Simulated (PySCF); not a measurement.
The aim was a calculation of C3H9Sb, charge -1, doublet, at the geometry of the source list (a state made from the parent by changing its charge; the spin is typed, not shown lowest) (all electrons, no relativity) (in this run its highest filled SCF level lies above zero, so its values depend strongly on the basis, on diffuse functions most of all) with HF/STO-3G in PySCF.

The PySCF input:
```python
from pyscf import gto, scf

mol = gto.Mole()
mol.atom = '''
Sb   -0.00200000    0.01770000    1.22880000
C     0.18730000   -1.81640000    0.08130000
H     0.84370000   -2.51580000    0.59200000
H     0.59880000   -1.58780000   -0.89860000
H    -0.79230000   -2.27250000   -0.03440000
C     1.46900000    1.08240000    0.04220000
H     2.46560000    0.71800000    0.26500000
H     1.42780000    2.14210000    0.26600000
H     1.25900000    0.93180000   -1.01090000
C    -1.65400000    0.73500000    0.01980000
H    -2.56070000    0.20220000    0.28500000
H    -1.43260000    0.56960000   -1.02890000
H    -1.80950000    1.79370000    0.19270000
H    -1.80950000    1.79370000    0.19270000
'''
mol.basis = 'sto-3g'
mol.charge = -1
mol.spin = 1
mol.verbose = 5
mol.build()

mf = scf.UHF(mol)
mf.kernel()
```

Output, abridged:

```
Traceback (most recent call last):
  File "input.py", line 24, in <module>
  File "site-packages/pyscf/gto/mole.py", line 2604, in build
  File "site-packages/pyscf/gto/mole.py", line 2392, in nelec
RuntimeError: Electron number 80 and spin 1 are not consistent
Note mol.spin = 2S = Nalpha - Nbeta, not 2S+1
```

**Question.** What went wrong, and how is it mended?

**Answer.** The line of atom 13 was pasted twice. The program stops before any SCF cycle: `RuntimeError: Electron number 80 and spin 1 are not consistent`. Mend: delete the second copy.
```diff
 mol.atom = '''
-Sb   -0.00200000    0.01770000    1.22880000
-C     0.18730000   -1.81640000    0.08130000
-H     0.84370000   -2.51580000    0.59200000
-H     0.59880000   -1.58780000   -0.89860000
-H    -0.79230000   -2.27250000   -0.03440000
-C     1.46900000    1.08240000    0.04220000
-H     2.46560000    0.71800000    0.26500000
-H     1.42780000    2.14210000    0.26600000
-H     1.25900000    0.93180000   -1.01090000
-C    -1.65400000    0.73500000    0.01980000
-H    -2.56070000    0.20220000    0.28500000
-H    -1.43260000    0.56960000   -1.02890000
-H    -1.80950000    1.79370000    0.19270000
-H    -1.80950000    1.79370000    0.19270000
+    Sb   -0.002000    0.017700    1.228800
+    C     0.187300   -1.816400    0.081300
+    H     0.843700   -2.515800    0.592000
+    H     0.598800   -1.587800   -0.898600
+    H    -0.792300   -2.272500   -0.034400
+    C     1.469000    1.082400    0.042200
+    H     2.465600    0.718000    0.265000
+    H     1.427800    2.142100    0.266000
+    H     1.259000    0.931800   -1.010900
+    C    -1.654000    0.735000    0.019800
+    H    -2.560700    0.202200    0.285000
+    H    -1.432600    0.569600   -1.028900
+    H    -1.809500    1.793700    0.192700
 '''
```
The mended run converges to -6368.54261 Eh.
